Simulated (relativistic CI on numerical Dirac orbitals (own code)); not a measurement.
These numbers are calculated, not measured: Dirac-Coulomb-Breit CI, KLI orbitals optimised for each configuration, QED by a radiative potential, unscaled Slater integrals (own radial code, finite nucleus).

The strongest absorption lines from the ground level of an ion, among the configurations computed and to levels below about 34500 eV (vacuum wavelength in Å, gf): 0.3697 (0.37), 0.4617 (0.53), 0.4620 (0.95), 0.4621 (1.7), 0.4722 (0.38), 0.4956 (0.57), 0.6256 (2.2), 1.5125 (1).

Q: Which ion is it?
A. Cn CVI
B. Rf XCVI
C. Cm XC
D. Rf XCVIII

A: D. Rf XCVIII has 7 electrons and the ground level 2s²2p³ ²P°3/2; the strongest line goes to 2s²2p²3d ²D5/2. The pattern of lines fixes the number of electrons, and along that sequence the line energies rise steadily with the charge (about as its square where n changes within one kind of shell, about linearly where n is kept but much faster in heavy ions where fine structure, which grows about as Z⁴, sets the gap, and irregularly where shells cross), which fixes Z. Configurations outside the model, such as inner-shell arrays, can give stronger lines. At this charge energies of transitions that change n are usually good to better than 1 %, and those within a shell (Δn = 0) to a few per cent.

LS names give the leading component of a level, which can be under half, so a name can repeat, a term be missing and a line seem to break the LS rules.

Time and hardware: the calculation behind this took 0.76 s of wall time on one thread (processor not recorded).
